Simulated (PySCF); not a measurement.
C6H11FO2.
Cartesian coordinates in Å at the GFN2-xTB level; atoms count from 1:
```
atom  x, y, z in Å
C1    -2.8346    0.2882    0.2334
C2    -1.7845   -0.7858   -0.0117
C3    -0.4158   -0.1805   -0.2994
O4     0.4622   -1.2097   -0.6549
C5     1.7683   -0.7389   -0.9105
C6     2.3166    0.0141    0.3035
C7     1.2791    1.0721    0.6716
F8     1.6079    1.6791    1.8456
O9     0.0222    0.5020    0.8538
H10   -2.9686    0.9027   -0.6542
H11   -3.7864   -0.1717    0.4849
H12   -2.5244    0.9273    1.0554
H13   -1.6803   -1.4230    0.8658
H14   -2.0522   -1.4099   -0.8646
H15   -0.4738    0.5530   -1.1359
H16    1.7580   -0.0707   -1.7870
H17    2.3670   -1.6219   -1.1367
H18    2.4206   -0.6671    1.1491
H19    3.2766    0.4780    0.0839
H20    1.2369    1.8735   -0.0952
```

Probes without a nucleus sit at each ring's centroid and 1 Å off its mean plane on both sides; NICS is minus the shielding there, NICSzz its component along the normal. Level: GIAO PBE0/pcSseg-1 (PySCF, non-relativistic, gas phase) on the GFN2-xTB geometry, one conformer.

Ring bond lengths (Å), with Mayer bond orders in brackets: C3–O4 1.399 (0.96), O4–C5 1.412 (0.92), C5–C6 1.530 (1.02), C6–C7 1.527 (1.02), C7–O9 1.392 (0.94), O9–C3 1.410 (0.92).

Problem. Give the NICS values of each ring in ppm.

Solution. 
```json
{"ring": "C3–O4–C5–C6–C7–O9", "type": "6-membered ring with 2 O; formal bonds all single", "NICS(0)": "-4.0", "NICS(1), two faces": "-2.1 / -2.8", "NICS(1)zz, two faces": "2.4 / 0.2", "rms pucker (Å)": "0.22", "centre to ring atoms, mean (Å)": "1.39"}
```

Problem. What do they say, and how far can they be read as aromaticity?

Solution. 
- C3–O4–C5–C6–C7–O9: mean NICS(1)zz 1.3 ppm, near zero. C3, C5, C6, C7 have four or more neighbours, so the value isn't read as a sign of a π ring current.

Problem. What is the mean of the two in-plane components of NICS at the second NICS(1) probe listed for ring C3–O4–C5–C6–C7–O9, 1 Å off the ring?

Solution. The isotropic value is a third of the trace: (3 × -2.8 − (0.2))/2 = -4.3 ppm.

Problem. List the ring angles and the Hirshfeld charges of the ring atoms.

Solution. 
- C3–O4–C5–C6–C7–O9: C3 111.7° (+0.110 e), O4 112.4° (-0.141 e), C5 110.6° (+0.003 e), C6 106.8° (-0.096 e), C7 111.2° (+0.123 e), O9 111.8° (-0.139 e); sum 664.5° against 720° for a flat convex ring.

Time and hardware: the PBE0/pcSseg-1 NMR shielding run behind this (20 atoms in its input) took 72 s (wall time) on one thread (processor not recorded).
